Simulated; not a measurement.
Program: an electronic-structure code. Geometries: PBE0-D4/def2-TZVP. ΔE: electronic, gas phase. CCSD(T)/CBS is the MP2 limit (def2-TZVPP, def2-QZVPP) plus CCSD(T) − MP2 in def2-TZVPP, frozen cores. DFT in def2-TZVPP. B3LYP here is the variant with VWN-RPA as its local correlation; programs differ in this. One conformer a species, not always the lowest.

`OC[SiH](F)S` + `N[SiH](N)N` → `N[SiH](F)CO` + `N[SiH](N)S`  (redistribution)

`OC[SiH](F)S`:

Z-matrix (Å, degrees):
```
C
Si 1 1.880
O 1 1.425 2 110.3
H 1 1.098 2 111.3 3 124.5
H 1 1.093 2 109.9 3 -117.4
S 2 2.114 1 109.2 3 55.3
F 2 1.607 1 105.1 3 -64.1
H 2 1.481 1 115.4 3 177.9
H 3 0.961 1 108.3 2 66.8
H 6 1.348 2 91.2 1 -31.5
```

`N[SiH](N)N`:

Cartesian coordinates in Å:
```
N 1.312 -0.046 0.886
Si 0.134 0.142 -0.341
N -0.373 -1.462 -0.677
N -0.919 1.347 0.277
H 1.682 0.763 1.355
H 1.984 -0.792 0.828
H 0.527 0.672 -1.678
H -0.819 -1.679 -1.553
H -0.685 -2.076 0.059
H -1.509 1.871 -0.347
H -1.334 1.259 1.191
```

`N[SiH](F)CO`:

Cartesian coordinates in Å:
```
N -1.592 -0.319 0.581
Si -0.019 -0.903 0.362
F 0.812 -1.099 1.723
C 0.884 0.361 -0.695
O 0.479 1.656 -0.266
H -2.321 -0.846 1.030
H -1.730 0.677 0.658
H -0.047 -2.249 -0.256
H 0.627 0.187 -1.750
H 1.968 0.220 -0.595
H 0.938 2.315 -0.791
```

`N[SiH](N)S`:

Z-matrix (Å, degrees):
```
Si
N 1 1.703
S 1 2.151 2 102.0
N 1 1.707 2 106.3 3 126.2
H 1 1.489 2 119.7 3 -116.4
H 2 1.006 1 121.4 3 39.3
H 2 1.006 1 120.4 3 -168.6
H 3 1.343 1 94.0 2 -152.6
H 4 1.008 1 120.3 2 -57.7
H 4 1.007 1 119.4 2 157.8
```

**Question.** Is it downhill or uphill in electronic energy at CCSD(T)/CBS, and by how much? (Estimate.)

**Answer.** The program gave: Downhill: ΔE = -1.9 kcal/mol.

**Question.** What do these levels give: B3LYP-D4, ωB97X-V, ωB97M-V, B2PLYP, PBE, PBE0, B3LYP, SCS-MP2/def2-TZVPP, CCSD(T)/def2-TZVPP, HF/def2-QZVPP, MP2/def2-QZVPP, SCS-MP2/def2-QZVPP? (Estimate.)

**Answer.** The program gave: B3LYP-D4 -1.8, ωB97X-V -1.8, ωB97M-V -1.7, B2PLYP -1.9, PBE -1.0, PBE0 -1.7, B3LYP -1.9, SCS-MP2/def2-TZVPP -1.9, CCSD(T)/def2-TZVPP -1.6, HF/def2-QZVPP -3.5, MP2/def2-QZVPP -1.9, SCS-MP2/def2-QZVPP -2.1 kcal/mol.

Largest T1 diagnostic among the species: 0.012.

In def2-TZVPP, CCSD(T) changes the Hartree–Fock value by +1.8 kcal/mol (the triples alone add +0.4 kcal/mol) and MP2 changes it by +1.7 kcal/mol.

Wall times of runs on species here (10 to 11 atoms): PBE0-D4/def2-TZVPP single point (4 runs), 1.3 to 4.7 s each; B97M-V/def2-TZVPP single point (3 runs), 3.4 to 15 s each; wB97X-V/def2-TZVPP single point (4 runs), 3.2 to 12 s each; MP2/def2-QZVPP single point (4 runs), 9.5 to 29 s each; PBE0-D4/def2-TZVP relaxation (4 runs), 17 to 55 s each; CCSD(T)/def2-TZVPP single point (4 runs), 55 s to 2.3 min each. They ran on 2 to 4 threads of various AMD EPYC and Arm Neoverse processors. The hosts were shared, and the program was a development build.
